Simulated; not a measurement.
All-electron atom: Yb3+ in [Xe] 4f12 6s1 (not the ground configuration). Method: scalar-relativistic Kohn-Sham, r2SCAN, spin-unpolarised, spherical densities, finite nucleus; meta-GGA in the generalised Kohn-Sham scheme; Fermi nuclear charge, rms radius 5.3108 fm; computed with a radial shooting solver on a logarithmic mesh with Libxc functionals.

Normalised radial functions P(r) = r R(r), r in bohr:

| r | 4p |
|---|---|
| 0.003204 | 0.0257 |
| 0.003729 | 0.0331 |
| 0.004307 | 0.0420 |
| 0.005014 | 0.0539 |
| 0.005837 | 0.0689 |
| 0.006741 | 0.0867 |
| 0.007848 | 0.1101 |
| 0.009136 | 0.1389 |
| 0.01064 | 0.1740 |
| 0.01228 | 0.2139 |
| 0.0143 | 0.2632 |
| 0.01665 | 0.3200 |
| 0.01923 | 0.3798 |
| 0.02238 | 0.4472 |
| 0.02606 | 0.5150 |
| 0.03009 | 0.5741 |
| 0.03503 | 0.6226 |
| 0.04078 | 0.6455 |
| 0.04748 | 0.6295 |
| 0.05483 | 0.5658 |
| 0.06383 | 0.4365 |
| 0.07431 | 0.2388 |
| 0.08582 | -0.0054 |
| 0.09991 | -0.3015 |
| 0.1163 | -0.5957 |
| 0.1343 | -0.8199 |
| 0.1564 | -0.9361 |
| 0.182 | -0.8727 |
| 0.2119 | -0.6024 |
| 0.2448 | -0.1744 |
| 0.2849 | 0.3885 |
| 0.3317 | 0.9520 |
| 0.3831 | 1.3718 |
| 0.446 | 1.6030 |
| 0.5192 | 1.5870 |
| 0.5996 | 1.3819 |
| 0.698 | 1.0529 |
| 0.8126 | 0.7056 |
| 0.946 | 0.4145 |
| 1.093 | 0.2206 |
| 1.272 | 0.0981 |
| 1.481 | 0.0369 |
| 1.71 | 0.0123 |
| 1.991 | 0.0031 |
| 2.318 | 0.0006 |
| 2.676 | 0.0001 |
| 3.116 | 0.0000 |
| 3.627 | 0.0000 |
| 4.223 | 0.0000 |
| 4.877 | 0.0000 |
| 5.677 | 0.0000 |
| 6.609 | 0.0000 |
| 7.633 | 0.0000 |
| 8.886 | 0.0000 |

4p: eigenvalue -391.35 eV, 2 radial nodes at r = 0.0856, 0.257 bohr, <r> = 0.517 bohr, 90 % of the charge inside 0.751 bohr.

The run behind this took 0.13 s of wall time on one thread (processor not recorded).
